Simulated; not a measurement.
A set of 12 reactions (group exchange), with CCSD(T)/CBS values in kJ/mol:

```json
{"reaction": "`F[SiH2]C(Cl)Br` + `C=CB(S)Cl` → `C=CB(S)[SiH2]F` + `ClC(Cl)Br`", "ΔE": "190.8"}
{"reaction": "`C[SeH]` + `CC[TeH]` → `CC([SeH])[TeH]` + CH₄", "ΔE": "-15.4"}
{"reaction": "`B[Si](Cl)(Cl)Cl` + `COCOC` → `CO[Si](Cl)(Cl)Cl` + `BCOC`", "ΔE": "-164.1"}
{"reaction": "`CC[Si]O[SiH3]` + `COCS` → `[SiH3]OCS` + `CC[Si]OC`", "ΔE": "36.0"}
{"reaction": "`F/C([SeH])=C\\[TeH]` + `CNC` → `CNC[TeH]` + `C=C(F)[SeH]`", "ΔE": "3.6"}
{"reaction": "`P[SiH2][AlH][Cl]` + `[OH][AlH][SiH3]` → `[OH][AlH][SiH2]P` + `[SiH3][AlH][Cl]`", "ΔE": "1.0"}
{"reaction": "`F[SiH2]C(Cl)Br` + `C[SiH](O)F` → `O[SiH](F)[SiH2]F` + `CC(Cl)Br`", "ΔE": "60.1"}
{"reaction": "`CC(C)C(C)(C)C` + `C[SiH2][GeH3]` → `C[SiH](C)[GeH3]` + `CC(C)C(C)C`", "ΔE": "-37.4"}
{"reaction": "`C[SeH]` + `[CH3][AlH][C](=N)O` → `[CH3][AlH][C](=N)[SeH]` + CH₃OH", "ΔE": "57.5"}
{"reaction": "`[SiH3]NP` + `[SiH3]Cl` → `P[SiH2]Cl` + `N[SiH3]`", "ΔE": "-38.2"}
{"reaction": "`[Cl][InH2]` + `CBCl` → `C[B](Cl)[InH2]` + HCl", "ΔE": "144.4"}
{"reaction": "`C[CH]([SiH3])[AlH][NH2]` + `C=C` → `C=[CH][AlH][NH2]` + `CC[SiH3]`", "ΔE": "-2.0"}
```

Calculated with an electronic-structure code (gas phase, PBE0-D4/def2-TZVP geometries, no zero-point term in ΔE). CCSD(T)/CBS adds triple-zeta CCSD(T) − MP2 to the extrapolated MP2 energy (def2 sets, frozen cores). This one scheme is used for every species. DFT in def2-TZVPP. B3LYP here is the variant with VWN-RPA as its local correlation; programs differ in this. def2 core potentials past Kr. For Br, Ge, In, Se, Te outer-core shells are correlated without core-valence functions, which leaves a few kJ/mol of doubt a bond. Scalar relativity is left out up to krypton. One conformer a species, not always the lowest.

(1) Give the mean, mean absolute and largest difference (level minus CCSD(T)/CBS, kJ/mol) for: PBE0-D4, B3LYP-D4, ωB97X-V, B2PLYP, PBE, r2SCAN, PBE0, B3LYP, HF/def2-TZVPP, SCS-MP2/def2-TZVPP, CCSD/def2-TZVPP, MP2/def2-QZVPP, SCS-MP2/def2-QZVPP, CCSD/CBS(def2). (Best estimate.)

The largest T1 diagnostic in the set is 0.014, for `[OH][AlH][SiH2]P` (customary mark 0.02).

CCSD(T)/CBS is a level of theory with its own doubt, and the functionals carry their triple-zeta basis error, so these figures describe this set and don't rank the functionals.

Answers

(1) The program gave:
```
             level  mean  mean absolute  largest
           PBE0-D4  -0.7            4.3      9.2
          B3LYP-D4  -0.3            3.0     -5.6
           ωB97X-V   1.7            3.9     10.9
            B2PLYP   0.7            3.5      8.2
               PBE  -2.7            7.8     17.1
            r2SCAN   0.1            3.2     -6.5
              PBE0  -0.5            5.8     11.1
             B3LYP  -0.1            6.2     14.7
     HF/def2-TZVPP   5.7           11.8     34.7
SCS-MP2/def2-TZVPP   1.5            2.5      8.4
   CCSD/def2-TZVPP   1.4            2.2      7.1
    MP2/def2-QZVPP   0.7            3.5     -9.5
SCS-MP2/def2-QZVPP   1.1            2.7      7.5
    CCSD/CBS(def2)   0.6            1.9      4.3
```

Wall times of runs on species here (2 to 23 atoms): PBE0-D4/def2-TZVPP single point (46 runs), 0.2 to 8.5 s each on 2 to 4 threads, plus one NVIDIA H100 GPU for 3 of the runs; B3LYP-D4/def2-TZVPP single point (46 runs), 0.25 to 11 s each on 2 to 4 threads, plus one NVIDIA H100 GPU for 3 of the runs; MP2/def2-QZVPP single point (37 runs), 6.5 to 35 s each on 2 to 4 threads, plus one NVIDIA H100 GPU for 3 of the runs; PBE0-D4/def2-TZVP relaxation (46 runs), 0.65 s to 2.6 min each on 2 to 4 threads, plus one NVIDIA H100 GPU for 4 of the runs; CCSD(T)/def2-TZVPP single point (46 runs), 0.25 s to 15 min each on 2 to 4 threads, plus one NVIDIA H100 GPU for 5 of the runs; PBE0-D4/def2-TZVP vibrational analysis (36 runs), 1.5 s to 4.3 min each on 2 to 4 threads, plus one NVIDIA H100 GPU for one of the runs. They ran on various AMD EPYC, Arm Neoverse and Intel Xeon processors (where recorded). Some hosts and some GPUs were shared with other jobs. The program was a development build.
